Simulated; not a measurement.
## Molecular dynamics of C3H10O3Si

input.yaml

```yaml
crystal:
  periodic: [false, false, false]
  atoms:
    - { symbol: Si, position_ang: [-0.054931, 0.0325, -0.262972] }
    - { symbol: O, position_ang: [0.176589, 0.008687, 1.457894] }
    - { symbol: C, position_ang: [-0.988192, -0.562464, 2.143905] }
    - { symbol: H, position_ang: [-1.377001, -1.50787, 1.684515] }
    - { symbol: H, position_ang: [-0.67615, -0.80187, 3.187315] }
    - { symbol: H, position_ang: [-1.852891, 0.147728, 2.215261] }
    - { symbol: O, position_ang: [1.526256, 0.094793, -0.950227] }
    - { symbol: C, position_ang: [2.266762, -1.12603, -0.594848] }
    - { symbol: H, position_ang: [1.806542, -2.064407, -1.000997] }
    - { symbol: H, position_ang: [3.282338, -1.031966, -1.04319] }
    - { symbol: H, position_ang: [2.396358, -1.266891, 0.508591] }
    - { symbol: O, position_ang: [-0.68563, 1.518462, -0.883245] }
    - { symbol: C, position_ang: [-2.14628, 1.561829, -0.733972] }
    - { symbol: H, position_ang: [-2.483705, 1.703417, 0.325607] }
    - { symbol: H, position_ang: [-2.50896, 2.442307, -1.3132] }
    - { symbol: H, position_ang: [-2.67525, 0.657501, -1.132447] }
    - { symbol: H, position_ang: [-0.884055, -1.126126, -0.656688] }
basis:
  gaussian: { orbitals: STO-3G }
hamiltonian:
  xc: pbe
md:
  timestep: 2.0
  n_steps: 40
  ensemble: nvt_langevin
  temperature: 300.0
  initial_velocities: maxwell_boltzmann
  seed: 694684
  friction: 0.01
```

Command:

```bash
$ dft run input.yaml --threads 1 --pin off --max-ram 2048MiB --backend cpu --events-out ev --progress --plain --runs-dir out
```

It starts from a relaxed structure.

Output, in part (step lines, the closing report, with atoms numbered from 0):

```
md step     0: t =     0.00 fs  T =   282.4 K  F+E_penalty+E_count = -17063.38924319 eV  E_kin = 0.620448 eV  (24 SCF iters)
md step     1: t =     2.00 fs  T =   158.3 K  F+E_penalty+E_count = -17063.07634804 eV  E_kin = 0.347896 eV  (27 SCF iters)
md step     2: t =     4.00 fs  T =   152.3 K  F+E_penalty+E_count = -17063.07632671 eV  E_kin = 0.334634 eV  (26 SCF iters)
md step     3: t =     6.00 fs  T =   128.4 K  F+E_penalty+E_count = -17063.05770197 eV  E_kin = 0.282104 eV  (27 SCF iters)
md step     4: t =     8.00 fs  T =   101.3 K  F+E_penalty+E_count = -17062.91650190 eV  E_kin = 0.222697 eV  (27 SCF iters)
md step     5: t =    10.00 fs  T =   203.5 K  F+E_penalty+E_count = -17063.19381679 eV  E_kin = 0.447084 eV  (27 SCF iters)
md step     6: t =    12.00 fs  T =   172.0 K  F+E_penalty+E_count = -17063.08066840 eV  E_kin = 0.378015 eV  (26 SCF iters)
md step     7: t =    14.00 fs  T =   191.9 K  F+E_penalty+E_count = -17063.15387807 eV  E_kin = 0.421639 eV  (27 SCF iters)
md step     8: t =    16.00 fs  T =   187.9 K  F+E_penalty+E_count = -17063.11881665 eV  E_kin = 0.412934 eV  (27 SCF iters)
md step     9: t =    18.00 fs  T =   150.8 K  F+E_penalty+E_count = -17063.04089725 eV  E_kin = 0.331388 eV  (28 SCF iters)
md step    10: t =    20.00 fs  T =   178.4 K  F+E_penalty+E_count = -17063.07078160 eV  E_kin = 0.391958 eV  (26 SCF iters)
md step    11: t =    22.00 fs  T =   133.2 K  F+E_penalty+E_count = -17062.92649974 eV  E_kin = 0.292733 eV  (28 SCF iters)
md step    12: t =    24.00 fs  T =   135.1 K  F+E_penalty+E_count = -17062.94514224 eV  E_kin = 0.296830 eV  (27 SCF iters)
md step    13: t =    26.00 fs  T =   148.9 K  F+E_penalty+E_count = -17062.95293819 eV  E_kin = 0.327229 eV  (27 SCF iters)
md step    14: t =    28.00 fs  T =   194.6 K  F+E_penalty+E_count = -17063.01918243 eV  E_kin = 0.427593 eV  (28 SCF iters)
md step    15: t =    30.00 fs  T =   210.9 K  F+E_penalty+E_count = -17062.99416233 eV  E_kin = 0.463543 eV  (27 SCF iters)
md step    16: t =    32.00 fs  T =   189.7 K  F+E_penalty+E_count = -17062.95541857 eV  E_kin = 0.416830 eV  (27 SCF iters)
md step    17: t =    34.00 fs  T =   154.5 K  F+E_penalty+E_count = -17062.82228347 eV  E_kin = 0.339521 eV  (26 SCF iters)
md step    18: t =    36.00 fs  T =   184.1 K  F+E_penalty+E_count = -17062.83362008 eV  E_kin = 0.404443 eV  (28 SCF iters)
md step    19: t =    38.00 fs  T =   238.3 K  F+E_penalty+E_count = -17062.98497264 eV  E_kin = 0.523678 eV  (28 SCF iters)
md step    20: t =    40.00 fs  T =   289.7 K  F+E_penalty+E_count = -17063.02953240 eV  E_kin = 0.636520 eV  (27 SCF iters)
md step    21: t =    42.00 fs  T =   324.9 K  F+E_penalty+E_count = -17063.13154076 eV  E_kin = 0.713935 eV  (27 SCF iters)
md step    22: t =    44.00 fs  T =   238.8 K  F+E_penalty+E_count = -17062.86350772 eV  E_kin = 0.524674 eV  (27 SCF iters)
md step    23: t =    46.00 fs  T =   234.6 K  F+E_penalty+E_count = -17062.84782952 eV  E_kin = 0.515579 eV  (28 SCF iters)
md step    24: t =    48.00 fs  T =   178.4 K  F+E_penalty+E_count = -17062.68095518 eV  E_kin = 0.391929 eV  (26 SCF iters)
md step    25: t =    50.00 fs  T =   197.5 K  F+E_penalty+E_count = -17062.76270203 eV  E_kin = 0.434003 eV  (28 SCF iters)
md step    26: t =    52.00 fs  T =   261.7 K  F+E_penalty+E_count = -17062.89687676 eV  E_kin = 0.574974 eV  (27 SCF iters)
md step    27: t =    54.00 fs  T =   233.8 K  F+E_penalty+E_count = -17062.79334191 eV  E_kin = 0.513729 eV  (27 SCF iters)
md step    28: t =    56.00 fs  T =   314.7 K  F+E_penalty+E_count = -17063.05905606 eV  E_kin = 0.691540 eV  (27 SCF iters)
md step    29: t =    58.00 fs  T =   240.0 K  F+E_penalty+E_count = -17062.86461258 eV  E_kin = 0.527272 eV  (27 SCF iters)
md step    30: t =    60.00 fs  T =   272.2 K  F+E_penalty+E_count = -17062.98275623 eV  E_kin = 0.598057 eV  (27 SCF iters)
md step    31: t =    62.00 fs  T =   222.9 K  F+E_penalty+E_count = -17062.88957826 eV  E_kin = 0.489827 eV  (28 SCF iters)
md step    32: t =    64.00 fs  T =   174.4 K  F+E_penalty+E_count = -17062.81669414 eV  E_kin = 0.383194 eV  (28 SCF iters)
md step    33: t =    66.00 fs  T =   241.4 K  F+E_penalty+E_count = -17062.99405585 eV  E_kin = 0.530493 eV  (28 SCF iters)
md step    34: t =    68.00 fs  T =   201.1 K  F+E_penalty+E_count = -17062.84449499 eV  E_kin = 0.441847 eV  (28 SCF iters)
md step    35: t =    70.00 fs  T =   256.9 K  F+E_penalty+E_count = -17063.05604225 eV  E_kin = 0.564572 eV  (28 SCF iters)
md step    36: t =    72.00 fs  T =   197.9 K  F+E_penalty+E_count = -17062.89712576 eV  E_kin = 0.434974 eV  (26 SCF iters)
md step    37: t =    74.00 fs  T =   172.7 K  F+E_penalty+E_count = -17062.83093977 eV  E_kin = 0.379420 eV  (28 SCF iters)
md step    38: t =    76.00 fs  T =   162.8 K  F+E_penalty+E_count = -17062.82313369 eV  E_kin = 0.357657 eV  (28 SCF iters)
md step    39: t =    78.00 fs  T =   135.7 K  F+E_penalty+E_count = -17062.74209711 eV  E_kin = 0.298270 eV  (27 SCF iters)
md step    40: t =    80.00 fs  T =   196.0 K  F+E_penalty+E_count = -17062.97105117 eV  E_kin = 0.430798 eV  (26 SCF iters)
Total energy: -17062.97108080 eV, -627.0526215223 hartree
Atom 0 at    -0.106419     0.036412    -0.414894 Å, force    -1.456119     0.046337     0.631545 eV/Å
Atom 1 at     0.101161     0.047722     1.343852 Å, force    -0.596114    -0.073844    -0.569302 eV/Å
Atom 2 at    -0.937364    -0.791522     1.981778 Å, force     1.030713    -0.415230     0.779169 eV/Å
Atom 3 at    -1.069137    -1.809582     1.545182 Å, force     0.220578    -0.180180    -0.308627 eV/Å
Atom 4 at    -0.548425    -0.970004     3.038940 Å, force    -0.716344     0.313130    -0.665339 eV/Å
Atom 5 at    -1.971480    -0.376273     2.001878 Å, force    -0.021788     0.496169     0.253654 eV/Å
Atom 6 at     1.454459     0.158392    -1.086509 Å, force     1.362702    -1.493224     0.120870 eV/Å
Atom 7 at     2.216967    -1.055786    -0.563826 Å, force    -0.015548     0.016939    -0.080397 eV/Å
Atom 8 at     2.201728    -2.031396    -1.164287 Å, force    -0.639251     1.058088     0.016233 eV/Å
Atom 9 at     3.285705    -0.780352    -0.532970 Å, force     0.355826     0.345780    -0.101876 eV/Å
Atom 10 at     1.958992    -1.340184     0.492072 Å, force    -0.176771     0.206675    -0.212975 eV/Å
Atom 11 at    -0.836637     1.483252    -1.094820 Å, force    -0.264486    -0.087010    -0.333412 eV/Å
Atom 12 at    -2.286429     1.659965    -0.743357 Å, force     1.667744    -0.503280     0.716468 eV/Å
Atom 13 at    -2.333351     1.971773     0.313105 Å, force    -0.356591     0.495953     0.575210 eV/Å
Atom 14 at    -2.770975     2.448585    -1.363233 Å, force     0.281443    -0.207141    -0.222099 eV/Å
Atom 15 at    -2.841836     0.712733    -0.776482 Å, force    -0.661173    -0.483393    -0.503310 eV/Å
Atom 16 at    -0.783254    -1.263001    -0.721416 Å, force    -0.014822     0.464230    -0.095813 eV/Å
Dipole moment:    -0.318156    -0.346202     0.109746 e Å
```

All steps were run. The mean temperature of the second half is 25 % below the set value. A step of 2 fs is long for free X–H stretches (periods near 10 fs) and can bias their spread and the temperature. A run of 0.08 ps of so small a system gives no equilibrium averages. Limits of this set-up: minimal basis.

The same pairs are bonded in the first frame and the last. Pairs count as bonded within 1.25 times the sum of covalent radii (0.12 Å more for H–H).

Last frame:

```xyz
17
Properties=species:S:1:pos:R:3
Si -0.106 0.036 -0.415
O 0.101 0.048 1.344
C -0.937 -0.791 1.982
H -1.069 -1.810 1.545
H -0.548 -0.970 3.039
H -1.972 -0.376 2.002
O 1.454 0.158 -1.087
C 2.217 -1.056 -0.564
H 2.202 -2.031 -1.164
H 3.286 -0.780 -0.533
H 1.959 -1.340 0.492
O -0.837 1.483 -1.095
C -2.286 1.660 -0.743
H -2.333 1.972 0.313
H -2.771 2.449 -1.363
H -2.842 0.713 -0.776
H -0.783 -1.263 -0.721
```

Run time: 3.1 min on 1 thread of Arm Neoverse V1, with other jobs on the host, peak memory 0.11 GiB.
